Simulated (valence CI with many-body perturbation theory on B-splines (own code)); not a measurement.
Mt26+: key properties

Calculated by valence CI with perturbative core correlation (CI+MBPT): five valence electrons over a frozen Dirac-Fock core [Xe] 4f14 5d10, a basis of 7 s, 7 p, 7 d, 7 f, 4 g, 2 h functions for each j, with the one-electron correlation potential Σ1 (screened to all orders), the two-electron term Σ2, the three-electron term Σ3, Breit, model QED; selected single and double excitations, second order for the rest, scaled by the run's own slope (own B-spline code, finite nucleus).

No measured spectrum was set against this ion. As an estimate, large intervals hold to a few tenths of a per cent, small ones and those within an open d or f shell to about a per cent. Among the levels kept, up to 970 cm⁻¹ of a level comes from second order outside the variational space, and about a tenth of that is noise between levels of different J, which matters for small intervals. The start configuration was taken from a lighter ion of the sequence.

Levels are named by their leading jj configuration (3d3/2^4 stands for four electrons in 3d with j = 3/2), which in mixed levels can hold well under half, so a name can repeat and another be missing.

Rates and lifetimes use the calculated energies. Strong lines usually hold to 10 to 20 %, long lifetimes can be off by a factor of two.

Task: What is the ground level?

Result: (5f5/2^3 6s^2) J=9/2, composition 63 % 5f³6s² ⁴I° + 30 % 5f³6s² ²H° + 5 % 5f³6s² ²G°, g = 0.805.

Task: Where does the other parity begin?

Result: At (5f5/2^4 6s) J=7/2, 1.696 eV.

Task: How well does LS coupling describe the low levels?

Result: Among the lowest 20 levels the leading LS term, summed over configurations, holds 48 % on average. For single configurations the figures are 47 % in LS and 88 % in jj coupling. Terms mix most in the J = 5/2 level at 5.216 eV, where the leading one holds 23 %.

Task: What is the ionisation energy?

Result: 671.13 eV.

Run time: the run behind this took 25 min on one thread of Intel Xeon at 2.3 GHz. The host was shared with other jobs.
